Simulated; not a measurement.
Isolated molecules relaxed with PBE0-D4/def2-TZVP; ΔE leaves out vibrations. CCSD(T)/CBS is the MP2 limit (def2-TZVPP, def2-QZVPP) plus CCSD(T) − MP2 in def2-TZVPP, frozen cores. This one scheme is used for every species. DFT in def2-TZVPP. B3LYP here is the variant with VWN-RPA as its local correlation; programs differ in this. Each species was taken in one conformer, which may not be the lowest.

Reaction (ligand exchange at the Si–C bond): `[SiH3]CCSS` + NH₃ → `N[SiH3]` + `CCSS`

Is it downhill or uphill in electronic energy at CCSD(T)/CBS, and by how much? (Best estimate.)

The program gave: Downhill: ΔE = -0.52 eV.

What do these levels give: PBE-D4, B3LYP-D4, ωB97X-V, ωB97M-V, B2PLYP, r2SCAN, MP2/def2-TZVPP, SCS-MP2/def2-TZVPP, MP2/def2-QZVPP, SCS-MP2/def2-QZVPP, HF/CBS(def2), MP2/CBS(def2)? (Best estimate.)

The calculation gave: PBE-D4 -0.45, B3LYP-D4 -0.53, ωB97X-V -0.54, ωB97M-V -0.53, B2PLYP -0.61, r2SCAN -0.56, MP2/def2-TZVPP -0.52, SCS-MP2/def2-TZVPP -0.57, MP2/def2-QZVPP -0.52, SCS-MP2/def2-QZVPP -0.58, HF/CBS(def2) -0.79, MP2/CBS(def2) -0.52 eV.

Largest T1 diagnostic among the species: 0.011.

The D4 term adds +0.12 eV with B3LYP and +0.07 eV with PBE0; it sums over pairs of atoms, weighted by their polarisabilities, and B3LYP, whose exchange is more repulsive, gets the larger term. In def2-TZVPP, CCSD(T) changes the Hartree–Fock value by +0.25 eV (the triples alone add +0.04 eV) and MP2 changes it by +0.25 eV.

Wall-clock times of runs on species here (4 to 13 atoms): B97M-V/def2-TZVPP single point (3 runs), 1.2 to 13 s each; B3LYP-D4/def2-TZVPP single point (4 runs), 0.83 to 9.5 s each; PBE0-D4/def2-TZVP relaxation (4 runs), 2.4 to 57 s each; CCSD(T)/def2-TZVPP single point (4 runs), 1.6 s to 6 min each. They ran on 2 to 4 threads of various AMD EPYC and Arm Neoverse processors. The hosts were shared with other jobs. The program was a development build.
